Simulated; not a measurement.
Results of a calculation; reference values are marked as such.
The technetium ion Tc3+, configuration [Kr] 4d4. Level of theory: Dirac Kohn-Sham, B86b exchange with PBE correlation, spin-unpolarised, spherical densities, point nucleus; open shells are shared between the two j in proportion to 2j + 1 (a radial shooting solver on a logarithmic mesh with Libxc functionals).

Normalised radial functions P(r) = r R(r) (large component), r in bohr:

```
   r/bohr * 4s1/2, o 4d5/2, + 5p1/2 (the largest magnitude, 1.08, reaches the edge; | marks zero, & curves that meet)
 0.001164                             &*
 0.001552                             &*
 0.002054                             & *
 0.002739                             & *
 0.003653                             &  *
 0.004873                             &  *
 0.006447                             &   *
 0.008599                             &    *
  0.01147                             &     *
   0.0153                             o+    *
  0.02024                             o+    *
  0.02699                             o +  *
    0.036                             o &
  0.04802                            *|o +
  0.06354                       *     | o+
  0.08474                    *        |  &
    0.113                   *         | +  o
   0.1507                        *    +      o
   0.1995                          +  |    *    o
    0.266                        +    |          o  *
   0.3548                        +    |       o     *
   0.4732                             + o*
   0.6262              *       o      |    +
   0.8351  *          o               |        +
    1.114   *    o                    |     +
    1.486        o    *            +  |
    1.966              o  +    *      |
    2.622            +       o      * |
    3.497               +          o  *
    4.664                      +     o*
    6.171                           + &
    8.231                             &
```

4s1/2: eigenvalue -103.66 eV, 3 radial nodes at r = 0.0434, 0.175, 0.496 bohr, <r> = 1.05 bohr, 90 % of the charge inside 1.53 bohr. 4d5/2: eigenvalue -35.031 eV, 1 radial node at r = 0.504 bohr, <r> = 1.52 bohr, 90 % of the charge inside 2.35 bohr. 5p1/2 (empty): eigenvalue -21.647 eV, 3 radial nodes at r = 0.151, 0.482, 1.37 bohr, <r> = 2.99 bohr, 90 % of the charge inside 4.29 bohr.

Cost: the run behind this needed 0.14 s of wall time on one thread (processor not recorded).
